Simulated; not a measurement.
The numbers below are computed, except where a source is named.
Bk3+, 94 electrons, occupied as [Xe] 4f14 5d10 5f8 6s1.75 6p6 7p0.25 (fractional occupations, a model configuration). Code: a radial shooting solver on a logarithmic mesh with Libxc functionals. Model: scalar-relativistic Kohn-Sham, SCAN, spin-polarised, spherical densities, finite nucleus; open shells are filled with parallel spins first (spin-orbit coupling, left out, can overturn this in heavy ions); meta-GGA in the generalised Kohn-Sham scheme; Fermi nuclear charge, rms radius 5.82 fm (estimated from 0.836 A^(1/3) + 0.57 fm).

Radial electron density D(r) = 4 pi r^2 rho(r):

| r (bohr) | D(r) (e/bohr) | spin D(r) |
|---|---|---|
| 0.002551 | 81.25 | 0.00378 |
| 0.002994 | 93.31 | 0.00417 |
| 0.003513 | 105.5 | 0.00448 |
| 0.004123 | 117.3 | 0.00466 |
| 0.004838 | 127.8 | 0.00462 |
| 0.005678 | 136.1 | 0.00430 |
| 0.006663 | 141.2 | 0.00366 |
| 0.007819 | 142.7 | 0.00269 |
| 0.009176 | 140.5 | 0.00144 |
| 0.01068 | 135.7 | 0.000167 |
| 0.01254 | 129.5 | -0.000972 |
| 0.01471 | 125.0 | -0.00158 |
| 0.01726 | 125.3 | -0.00122 |
| 0.02026 | 132.9 | 0.000280 |
| 0.02377 | 148.1 | 0.00270 |
| 0.0279 | 167.8 | 0.00521 |
| 0.03274 | 185.5 | 0.00661 |
| 0.03842 | 193.8 | 0.00603 |
| 0.04509 | 188.5 | 0.00451 |
| 0.05291 | 172.6 | 0.00680 |
| 0.06209 | 157.1 | 0.0224 |
| 0.07286 | 154.3 | 0.0652 |
| 0.08482 | 166.4 | 0.147 |
| 0.09954 | 183.9 | 0.296 |
| 0.1168 | 187.0 | 0.531 |
| 0.1371 | 166.2 | 0.858 |
| 0.1609 | 135.0 | 1.25 |
| 0.1888 | 118.8 | 1.58 |
| 0.2215 | 126.3 | 1.66 |
| 0.26 | 138.8 | 1.34 |
| 0.3051 | 130.5 | 0.688 |
| 0.358 | 99.29 | 0.0949 |
| 0.4201 | 66.75 | 0.105 |
| 0.493 | 50.33 | 1.00 |
| 0.5786 | 47.06 | 2.70 |
| 0.6735 | 44.75 | 4.55 |
| 0.7904 | 37.12 | 6.00 |
| 0.9276 | 27.49 | 6.35 |
| 1.089 | 20.15 | 5.70 |
| 1.277 | 15.22 | 4.44 |
| 1.499 | 11.17 | 2.92 |
| 1.759 | 7.300 | 1.61 |
| 2.064 | 3.996 | 0.769 |
| 2.422 | 1.778 | 0.330 |
| 2.843 | 0.6632 | 0.164 |
| 3.336 | 0.2471 | 0.119 |
| 3.915 | 0.1192 | 0.0953 |
| 4.558 | 0.06842 | 0.0649 |
| 5.348 | 0.03241 | 0.0321 |
| 6.276 | 0.01100 | 0.0110 |
| 7.365 | 0.002476 | 0.00248 |
| 8.643 | 0.0003500 | 0.000350 |

D(r) has 4 maxima, at r = 0.00769, 0.0390, 0.110, 0.268 bohr, and minima at 0.0158, 0.0689, 0.193 bohr, inside which lie 1.82, 10.73, 30.27 electrons.

Run time: the run behind this took 0.45 s on one thread (processor not recorded).
